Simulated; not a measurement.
The gradient vanishes at this geometry of TiH4 (point group C4v).

```xyz
5

Ti     0.0000     0.0000     0.6629
H      1.4734     0.0000    -0.1657
H      0.0000     1.4734    -0.1657
H     -1.4734     0.0000    -0.1657
H      0.0000    -1.4734    -0.1657
```
Charge 0, spin multiplicity 1.

Problem. Is this stationary point a minimum or a saddle point for PBE/def2-TZVP, restricted as run? Give the evidence from the Hessian.

Solution. Minimum. Modes (cm⁻¹): 318, 318, 562, 692, 713, 1629, 1689, 1689, 1740. Another start of this set ends 20.2 kcal/mol lower at this level (tetrahedral; that end against this one: sorted bond angles differing by up to 33°; Td).
